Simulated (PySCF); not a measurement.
## Broadened absorption spectrum of Cu(CNMe)Cl

Cu(CNMe)Cl, C2H3ClCuN (singlet state).
SMILES: `C[N+]#[C-]->[Cu][Cl]`

Computed with TDDFT wB97X-D/def2-SVPD, vertical, gas phase, core orbitals frozen in the response in PySCF 2.14.0, density-fitted response routines. Geometry: PBE0-D3(BJ)/def2-SVP; no solvent, vibrations or thermal averaging.

Each state is given a Gaussian of 0.4 eV full width at half maximum, with ε(max) = 2.175×10⁸ f / Δν̃ (Δν̃ the width in cm⁻¹). The width is an assumption, not a result. The curve ends short of the highest state used, and states not computed would add to its high-energy end.

(E (eV), ε (L mol⁻¹ cm⁻¹)): (4.25, 4), (4.29, 10), (4.33, 22), (4.37, 45), (4.41, 90), (4.45, 169), (4.49, 301), (4.53, 506), (4.56, 721), (4.60, 1102), (4.64, 1592), (4.68, 2177), (4.72, 2816), (4.76, 3445), (4.80, 3988), (4.83, 4292), (4.87, 4509), (4.91, 4482), (4.95, 4216), (4.99, 3753), (5.03, 3164), (5.07, 2534), (5.10, 2082), (5.14, 1563), (5.18, 1190), (5.22, 1012), (5.26, 1077), (5.30, 1449), (5.34, 2208), (5.38, 3450), (5.41, 4752), (5.45, 7025), (5.49, 9894), (5.53, 13236), (5.57, 16798), (5.61, 20210), (5.65, 23041), (5.68, 24535), (5.72, 25441), (5.76, 24984), (5.80, 23234), (5.84, 20465), (5.88, 17087), (5.92, 13552)

Q: Where are the band maxima, and which computed states make them?

A: 254 nm (4.89 eV), ε about 4500, made up of S2 (50%) and S3 (50%); 216 nm (5.73 eV), ε about 25000, made up of S10 (98%) (ε in L mol⁻¹ cm⁻¹; maxima over ε = 5, shares over 10%). The states used: S1 4.85 eV (f 0.0000); S2 4.89 eV (f 0.034); S3 4.89 eV (f 0.034); S4 4.93 eV (f 0.0000); S5 4.93 eV (f 0.0001); S6 5.39 eV (f 0.0000); S7 5.39 eV (f 0.0000); S8 5.58 eV (f 0.0059); S9 5.58 eV (f 0.0059); S10 5.73 eV (f 0.370); S11 6.41 eV (f 0.058); S12 6.41 eV (f 0.058); S13 6.46 eV (f 0.0000); S14 6.52 eV (f 0.0001); S15 6.52 eV (f 0.0001).

Q: Coming from long wavelengths, where does ε first pass 100 L mol⁻¹ cm⁻¹?

A: At about 281 nm (4.42 eV), 0.44 eV below S1.

Q: Does any computed singlet lie in the visible range?

A: No computed singlet lies in the visible range (380 to 750 nm); the lowest, at 255 nm, stands 1.59 eV above its violet end (3.26 eV).

Q: On this curve, what absorbance would a 10⁻⁵ mol/L sample give at 254 nm over a 1 cm path?

A: 254 nm is 4.881 eV, where ε is about 4500 L mol⁻¹ cm⁻¹, so A = ε c l ≈ 0.045 (Beer–Lambert, with the gas-phase spectrum and the assumed width).

Time and hardware: the TDDFT wB97X-D/def2-SVPD run behind this (8 atoms in its input) took 25 s on one thread of Arm Neoverse V2, with a peak memory of 0.7 GiB. The host was shared with other jobs.
